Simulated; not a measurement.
H5BGeSi, SMILES `[BH2][Ge][SiH3]` (charge 0, multiplicity 1).

Cartesian coordinates (Å):
```xyz
8

B      1.3322    -0.1833     0.4761
Ge     0.5000     0.7173     2.0193
Si    -0.9846     0.1514     0.0653
H      1.4146    -1.3820     0.4221
H      1.8271     0.4488    -0.4198
H     -1.5420     1.4745    -0.3188
H     -2.0347    -0.6985     0.6846
H     -0.5128    -0.5282    -1.1753
```
Charge 0, spin multiplicity 1.

Problem. Give the natural occupations of the active orbitals, the CASSCF energy and the corrected energy for frozen-core SC-NEVPT2@CASSCF(6e,6o)/cc-pVTZ // PBE0-D3(BJ)/def2-TZVP.

Solution. 
The natural occupations is 1.99, 1.97, 1.93, 0.05, 0.04, 0.03 and the CASSCF energy comes out as -2391.9277 Ha. The corrected energy comes out as -2392.2967 Ha.
